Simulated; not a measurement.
Kinetic energies: the exact non-interacting value of the Kohn-Sham orbitals and orbital-free approximations, in hartree. Species: Lu+ [Xe] 4f14 6s2; Fr [Rn] 7s1; Hg [Hg]; Ar3+ [Ne] 3s2 3p3. All-electron calculation, non-relativistic Kohn-Sham, exchange-only PBE, spin-polarised, spherical densities, point nucleus. Program: a radial shooting solver on a logarithmic mesh with Libxc functionals. Every spin shell is full or empty, so the densities are truly spherical. Functionals are evaluated on that one density, not self-consistently.

exact: Lu+ 13851.2; Fr 22474.3; Hg 18407.8; Ar3+ 523.695
Thomas-Fermi: Lu+ 13178; Fr 21468; Hg 17557; Ar3+ 486.49
TF + vW: Lu+ 18289; Fr 29202; Hg 24074; Ar3+ 795.63
TF + vW/9: Lu+ 13746; Fr 22327; Hg 18281; Ar3+ 520.84
TF + vW/5: Lu+ 14200; Fr 23015; Hg 18861; Ar3+ 548.32
LC94: Lu+ 13845; Fr 22483; Hg 18411; Ar3+ 524.53
APBEK: Lu+ 13849; Fr 22488; Hg 18416; Ar3+ 525.16
revAPBEK: Lu+ 13870; Fr 22517; Hg 18441; Ar3+ 526.94
Perdew 92: Lu+ 13747; Fr 22329; Hg 18283; Ar3+ 520.91
Thakkar: Lu+ 13740; Fr 22297; Hg 18264; Ar3+ 523.23
Pearson: Lu+ 13722; Fr 22295; Hg 18253; Ar3+ 516.01
LKT: Lu+ 16152; Fr 25941; Hg 21336; Ar3+ 678.43
PG1: Lu+ 15645; Fr 25175; Hg 20690; Ar3+ 648.71
DePristo-Kress: Lu+ 13816; Fr 22433; Hg 18371; Ar3+ 524.07
Ernzerhof: Lu+ 13777; Fr 22372; Hg 18320; Ar3+ 523.96

Cost: 4 timed runs behind this took 0.18 to 0.44 s of wall time each, on one thread (processor not recorded).
